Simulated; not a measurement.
`BC=S` + `C[SiH](F)P` → `BP[SiH](C)F` + `C=S` at 700 K and 1 bar (ligand exchange at a B–C bond).

Program: an electronic-structure code. Geometries: PBE0-D4/def2-TZVP. ΔE: electronic, gas phase. CCSD(T)/CBS adds triple-zeta CCSD(T) − MP2 to the extrapolated MP2 energy (def2 sets, frozen cores). This one scheme is used for every species. Each species was taken in one conformer, which may not be the lowest. Close contacts that the SMILES don't draw, and that count in the energies: S···B 2.17 Å in `BC=S`.

```
      species  CCSD(T)/CBS energy (Eh)  H − E (kJ/mol)  S (J/(mol·K))
       `BC=S`               -462.37211           140.2          331.9
 `C[SiH](F)P`               -771.55123           249.5          453.4
`BP[SiH](C)F`               -796.94025           301.0          513.2
        `C=S`               -436.98974            94.3          270.0
```

H − E and S are ideal-gas, rigid-rotor, harmonic terms from PBE0-D4/def2-TZVP, for one conformer and one mirror image of each species. 1 Eh = 2625.50 kJ/mol, R = 8.31446 J/(mol·K).

**Question.** By hand: ΔE, ΔH, ΔS and ΔG.

**Answer.** ΔE = (-796.94025) + (-436.98974) − (-462.37211) − (-771.55123) = -0.00665 Eh = -17.5 kJ/mol. Δ(H − E) = 301.0 + 94.3 − 140.2 − 249.5 = 5.6, so ΔH = -11.9 kJ/mol. ΔS = 513.2 + 270.0 − 331.9 − 453.4 = -2.1 J/(mol·K). ΔG = -11.9 − 700 × (-2.1)/1000 = -10.4 kJ/mol.

**Question.** By hand: the equilibrium constant, and the temperature at which ΔG would vanish if ΔH and ΔS stayed fixed.

**Answer.** log₁₀ K = −ΔG/(RT ln 10) = 0.8. ΔG = 0 at ΔH/ΔS = 5667 K, far beyond where these terms or the molecules hold.

The number of gas molecules stays the same, so ΔS is small and ΔH decides. A doubt of 5 kJ/mol in ΔE shifts log₁₀ K by 0.4 here. Other conformers and mirror images would add mixing entropy, several J/(mol·K) or more a flexible species. Modes under 60 cm⁻¹, often nearly free rotors, make the harmonic entropy too high. These are equilibria of isolated gas molecules and say nothing of rates. Largest T1 diagnostic: 0.021 (customary marks: 0.02 for closed shells, 0.045 for open ones).

Wall-clock times of runs on species here (4 to 12 atoms): PBE0-D4/def2-TZVP relaxation (4 runs), 3.9 s to 2.5 min each; PBE0-D4/def2-TZVP vibrational analysis (4 runs), 12 s to 2.9 min each. They ran on 2 to 4 threads of various Arm Neoverse and Intel Xeon processors. The hosts were shared, and the program was a development build.
